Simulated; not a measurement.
What each rung costs, and what it gives

Saddle point of C2H8BNO, closed shell (C₂H₈BNO ([CH3][O][B]([CH3])[NH2]) → C₂H₅BO ([CH3][B]1[CH2][O]1) + NH₃ (still joined by a long B–N bond); bonds formed: B1–C4, N2–H5; bonds broken: C4–H5; bonds weakened to dative contacts: B1–N2), PBE0-D4/def2-TZVP structure:

B1  (0.087, -0.063, -0.312)
N2  (1.430, 0.111, 0.503)
O3  (-0.089, -1.338, -0.866)
C4  (-0.646, -1.345, 0.468)
H5  (0.422, -0.456, 1.074)
C6  (-0.656, 1.251, -0.760)
H7  (1.712, 1.041, 0.766)
H8  (2.205, -0.475, 0.228)
H9  (-1.734, -1.317, 0.505)
H10  (-0.227, -2.160, 1.065)
H11  (-0.698, 2.013, 0.024)
H12  (-0.128, 1.696, -1.611)
H13  (-1.678, 1.043, -1.083)
(Å)

Barriers are electronic and count from the start structure reached by relaxing down the imaginary mode.

Program: an electronic-structure code. Basis: as named in each row. Cores are frozen in the correlated methods. B3LYP uses VWN-RPA correlation. Extrapolation: Hartree–Fock as exp(−7.88 √X), correlation as X^−2.97.

Times are rough, for one single point on 8 threads of a shared host (Intel Xeon Platinum 8488C).

The estimate by CCSD(T) at an estimated basis limit (MP2 extrapolated from triple and quadruple zeta, plus CCSD(T) − MP2 in triple zeta) is 331.5 kJ/mol.

```
      method       basis  time (s)  barrier (kJ/mol)  method less estimate
          HF      STO-3G   under 1             491.8                 160.3
      PBE-D4      STO-3G   under 1             348.7                  17.2
       SPW92    def2-SVP   under 1             264.4                 -67.0
    B3LYP-D4       6-31G   under 1             370.9                  39.5
      PBE-D4    def2-SVP   under 1             284.0                 -47.5
     PBE0-D4    def2-SVP   under 1             304.8                 -26.6
       SPW92  def2-TZVPP   under 1             271.8                 -59.7
      PBE-D4  def2-TZVPP   under 1             289.3                 -42.1
     BLYP-D4  def2-TZVPP   under 1             322.0                  -9.5
    BHLYP-D4  def2-TZVPP         1             360.8                  29.4
    B3LYP-D4  def2-TZVPP         1             335.3                   3.9
     wB97M-V    def2-SVP         1             317.8                 -13.7
     PBE0-D4  def2-TZVPP         1             308.5                 -23.0
CAM-B3LYP-D4  def2-TZVPP         1             340.1                   8.7
   r2SCAN-D4  def2-TZVPP         2             309.6                 -21.9
  r2SCAN0-D4  def2-TZVPP         2             321.6                  -9.8
     CCSD(T)    def2-SVP         2             335.7                   4.3
      B2PLYP  def2-TZVPP         2             334.9                   3.4
    PBE-QIDH  def2-TZVPP         2             320.7                 -10.7
      B97M-V  def2-TZVPP         3             323.6                  -7.9
  RPA on PBE  def2-TZVPP         3             325.7                  -5.8
     wB97X-V  def2-TZVPP         3             326.7                  -4.7
     wB97M-V  def2-TZVPP         3             324.3                  -7.1
         MP2  def2-QZVPP        12             320.0                 -11.5
     CCSD(T)  def2-TZVPP        58             329.1                  -2.3
```

All methods are single points on the PBE0-D4 structures.

The T1 diagnostic stays at or below 0.012.

Labels in which every atom is bracketed show which atoms are joined, not bond orders.
